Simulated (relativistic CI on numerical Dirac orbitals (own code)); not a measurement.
Line list: Electric-dipole lines, Np⁶⁺

Computed by Dirac-Coulomb-Breit CI, separate exchange-only KLI orbitals for each configuration, a model potential for QED, unscaled Slater integrals (own radial code, finite nucleus).

Configurations in the expansion (outside the closed core [Xe] 4f14 5d10): 5f 6s2 6p6, 5f2 6s2 6p5, 6s2 6p6 6d, 5f 6s2 6p5 6d, 6s2 6p6 7s, 6s2 6p6 5g, 6s2 6p6 7p, 5f 6s2 6p5 6f, 5f 6s 6p6 6d, 5f 6s2 6p5 7s, 6s2 6p6 7d, 6s2 6p6 6f, 6s2 6p6 8s. Double excitations out of closed p, d and f shells are left out; levels of such configurations are missing from the list, as are those of other unlisted configurations, and high levels can miss mixing partners.

```tsv
λ vac (nm)	Lower	Upper	A (s⁻¹)	E lower (cm⁻¹)	E upper (cm⁻¹)
28.246	5f 6s2 6p6 2F°_5/2 [1]	5f 6s2 6p5 6d 2G_7/2 [199]	1.73e+11	0	354031
28.312	5f 6s2 6p6 2F°_5/2 [1]	5f 6s2 6p5 6d 2D_3/2 [198]	8.25e+10	0	353207
29.645	5f 6s2 6p6 2F°_7/2 [2]	5f 6s2 6p5 6d 2G_9/2 [194]	2.76e+10	8833	346157
31.382	5f 6s2 6p6 2F°_5/2 [1]	5f 6s2 6p5 6d 4G_5/2 [169]	1.00e+10	0	318657
33.553	5f 6s2 6p6 2F°_7/2 [2]	5f 6s2 6p5 7s 2D_5/2 [166]	1.81e+10	8833	306873
33.719	5f 6s2 6p6 2F°_7/2 [2]	5f 6s2 6p5 7s 2F_7/2 [165]	1.73e+10	8833	305403
34.035	5f 6s2 6p6 2F°_7/2 [2]	5f 6s2 6p5 7s 4F_9/2 [163]	1.17e+10	8833	302645
34.088	5f 6s2 6p6 2F°_5/2 [1]	5f 6s2 6p5 7s 2F_5/2 [160]	1.89e+10	0	293359
34.334	5f 6s2 6p6 2F°_5/2 [1]	5f 6s2 6p5 7s 4F_7/2 [157]	1.39e+10	0	291261
34.657	5f 6s2 6p6 2F°_7/2 [2]	5f 6s2 6p5 7s 2F_5/2 [162]	1.13e+10	8833	297371
34.952	5f 6s2 6p6 2F°_5/2 [1]	5f 6s2 6p5 7s 4G_7/2 [155]	1.24e+10	0	286110
34.994	5f 6s2 6p6 2F°_5/2 [1]	5f 6s2 6p5 7s 2D_3/2 [154]	3.47e+10	0	285765
35.183	5f 6s2 6p6 2F°_7/2 [2]	5f 6s2 6p5 7s 2G_9/2 [158]	1.85e+10	8833	293064
36.177	5f 6s2 6p6 2F°_5/2 [1]	5f 6s2 6p5 7s 4D_3/2 [150]	1.33e+10	0	276418
36.514	5f 6s2 6p6 2F°_7/2 [2]	5f 6s2 6p5 7s 4D_5/2 [152]	1.19e+10	8833	282697
37.209	5f 6s2 6p6 2F°_7/2 [2]	5f 6s2 6p5 6d 2D_5/2 [151]	2.40e+10	8833	277587
37.669	5f 6s2 6p6 2F°_7/2 [2]	5f 6s2 6p5 6d 2G_9/2 [149]	3.09e+10	8833	274303
37.856	5f 6s2 6p6 2F°_7/2 [2]	5f 6s2 6p5 6d 2F_7/2 [148]	3.61e+10	8833	272992
37.861	5f 6s2 6p6 2F°_5/2 [1]	5f 6s2 6p5 6d 2G_7/2 [144]	2.86e+10	0	264122
37.875	5f 6s2 6p6 2F°_5/2 [1]	5f 6s2 6p5 6d 4G_5/2 [143]	3.40e+10	0	264025
38.944	5f 6s2 6p6 2F°_5/2 [1]	5f 6s2 6p5 6d 2D_5/2 [140]	6.06e+09	0	256779
76.674	5f2 6s2 6p5 4I°_13/2 [9]	5f 6s2 6p5 6d 4H_11/2 [98]	1.23e+09	94241	224663
77.355	5f2 6s2 6p5 2I°_11/2 [6]	5f 6s2 6p5 6d 4H_9/2 [84]	2.07e+09	90295	219568
77.786	5f2 6s2 6p5 4I°_15/2 [15]	5f 6s2 6p5 6d 4H_13/2 [104]	2.82e+09	97957	226514
77.836	5f2 6s2 6p5 4G°_5/2 [3]	5f 6s2 6p5 6d 4F_3/2 [63]	2.53e+09	77830	206306
78.033	5f2 6s2 6p5 4H°_11/2 [19]	5f 6s2 6p5 6d 2H_9/2 [114]	2.36e+09	104590	232741
78.055	5f2 6s2 6p5 4G°_7/2 [4]	5f 6s2 6p5 6d 4F_5/2 [69]	1.71e+09	83007	211121
78.197	5f2 6s2 6p5 4I°_13/2 [9]	5f 6s2 6p5 6d 4H_11/2 [93]	1.51e+09	94241	222122
78.327	5f2 6s2 6p5 4G°_9/2 [5]	5f 6s2 6p5 6d 4F_7/2 [80]	1.38e+09	89458	217127
80.046	5f2 6s2 6p5 2K°_15/2 [30]	5f 6s2 6p5 6d 2I_13/2 [125]	2.89e+09	115134	240062
```

Terms are leading LS components. Brackets give the number of a level in order of energy, since labels repeat. The list gives strong lines, with weight on those to low levels, without lines whose two gauges differ by over a factor of 2.5, among the lowest 200 of 403 levels, so that lines to higher ones, which can be the strongest, are missing. Levels whose partners in the same complex of configurations lie outside the list can be far off, and so can their lines. Rates are taken at the computed energies, electric ones in the length gauge.

At this charge configurations can still be misplaced by up to about 7 % of their energy. Levels and lines within the n = 5 or 6 shells can be off by up to 10 % or somewhat more, and those that change n by about 2 %, since core polarisation is missing. Levels that differ in their count of f electrons can be misplaced by several ten thousand cm⁻¹, since the correlation energy of f electrons is missing or only estimated; rates across such gaps can be off by orders of magnitude.

LS names give the leading component of a level, which can be under half, so a name can repeat, a term be missing and a line seem to break the LS rules.

Timing: the calculation behind this took 1.3 s (wall time) on one thread of Intel Xeon 6975P-C (Granite Rapids). The host was shared with other jobs.
